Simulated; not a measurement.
`CNC([SiH3])S` + `OCCO` → `COCCO` + `NC([SiH3])S`  (substitution at a C–N bond)

Program: an electronic-structure code. Geometries: PBE0-D4/def2-TZVP. ΔE: electronic, gas phase. CCSD(T)/CBS adds triple-zeta CCSD(T) − MP2 to the extrapolated MP2 energy (def2 sets, frozen cores). This one scheme is used for every species. DFT in def2-TZVPP. B3LYP here is the variant with VWN-RPA as its local correlation; programs differ in this. Each species was taken in one conformer, which may not be the lowest.

| level | ΔE (eV) |
| --- | --- |
| PBE | 0.09 |
| PBE0 | 0.09 |
| B3LYP | 0.03 |
| HF/def2-TZVPP | -0.03 |
| SCS-MP2/def2-TZVPP | 0.09 |
| HF/def2-QZVPP | -0.03 |
| SCS-MP2/def2-QZVPP | 0.09 |
| CCSD/CBS(def2) | 0.09 |

Question: What does CCSD(T)/CBS give? (An estimate is asked.)

Answer: the program gave: +0.11 eV. The listed levels differ from it by -0.02, -0.02, -0.08, -0.14, -0.02, -0.14, -0.02, -0.02 eV.

Largest T1 diagnostic among the species: 0.011.

In def2-TZVPP, CCSD(T) changes the Hartree–Fock value by +0.13 eV (the triples alone add +0.02 eV) and MP2 changes it by +0.15 eV. The D4 term adds +0.04 eV with B3LYP and +0.02 eV with PBE0; it sums over pairs of atoms, weighted by their polarisabilities, and B3LYP, whose exchange is more repulsive, gets the larger term.

CCSD(T)/CBS has its own doubt, a few kJ/mol and more with outer-core shells, so smaller differences from it don't rank the levels.

Wall times of runs on species here (10 to 14 atoms): PBE0-D4/def2-TZVPP single point (4 runs), 2.9 to 4.8 s each on 2 to 4 threads; CCSD(T)/def2-TZVPP single point (4 runs), 11 s to 16 min each on 2 to 4 threads, plus one NVIDIA H100 GPU for 2 of the runs. They ran on various AMD EPYC and Arm Neoverse processors. The hosts and some GPUs were shared, and the program was a development build.
